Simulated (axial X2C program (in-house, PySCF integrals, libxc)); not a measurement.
**Curves of AcF⁺ from open-shell CI on f0 s1 d(πδ)0**

Computed with an in-house all-electron X2C program for linear molecules (integrals from PySCF): two-component X2C with atomic mean-field Coulomb and Gaunt terms, basis Ac dyall-v3z, F dyall-v3z (cores contracted in-house). Orbitals come from Hartree–Fock averaged over the configuration Ac f0 s1 d(πδ)0; CI then distributes these electrons over the f, s, d(πδ) shells of Ac.

Scan along the bond; masses Ac 227.028 u, F 18.998 u. Energies in cm⁻¹ from the lowest point; levels are followed by energy order within each Ω. Lowest level at 2.090 Å: 100% s1.

```tsv
R (Å)	(1)Ω=1/2	(1)Ω=3/2	(1)Ω=5/2	(2)Ω=1/2	(2)Ω=3/2
1.944	2334	10356	11649	16269	18250
2.017	508	8235	9572	13703	15654
2.090	0	7427	8808	12492	14416
2.174	607	7692	9122	12345	14243
2.257	2093	8852	10326	13145	15022
2.351	4484	10891	12414	14830	16691
2.466	8027	14032	15610	17606	19452
```

**Question.** Fit the curves (1)Ω=1/2, (1)Ω=3/2, (1)Ω=5/2, (2)Ω=1/2, (2)Ω=3/2 near their minima.

**Answer.** From the open-shell CI curves, Te from the lowest:

```json
{"level": "(1)Ω=1/2", "Te (cm⁻¹)": "0", "Re (Å)": "2.088", "ωe (cm⁻¹)": "594.6"}
{"level": "(1)Ω=3/2", "Te (cm⁻¹)": "7389", "Re (Å)": "2.111", "ωe (cm⁻¹)": "567.4"}
{"level": "(1)Ω=5/2", "Te (cm⁻¹)": "8781", "Re (Å)": "2.108", "ωe (cm⁻¹)": "571.0"}
{"level": "(2)Ω=1/2", "Te (cm⁻¹)": "12269", "Re (Å)": "2.142", "ωe (cm⁻¹)": "544.8"}
{"level": "(2)Ω=3/2", "Te (cm⁻¹)": "14176", "Re (Å)": "2.144", "ωe (cm⁻¹)": "544.0"}
```

Without dynamic correlation distances can be off by several hundredths of an Å (long for ionic bonds, short for multiple bonds) and the wavenumbers are rough.

Dynamic correlation is missing, so gaps between terms are too wide and other configurations may lie lower; the lowest level listed is that of this model, not necessarily the ground state. At most 6 roots were kept for each Ω > 0 (twice that for Ω = 0) within 2.2 eV of the lowest, so higher up levels can be missing between those listed; levels with Ω > 0 are doubly degenerate and listed once, Ω = 0 levels singly. States that fill the shells left empty in the average are placed too high.

Time and hardware: 9 timed runs behind this (inputs of 2 atoms) needed 1.3 to 27 s of wall time each (median 1.5 s), on one thread of Arm Neoverse V1. The hosts were shared with other jobs, which can slow a run.
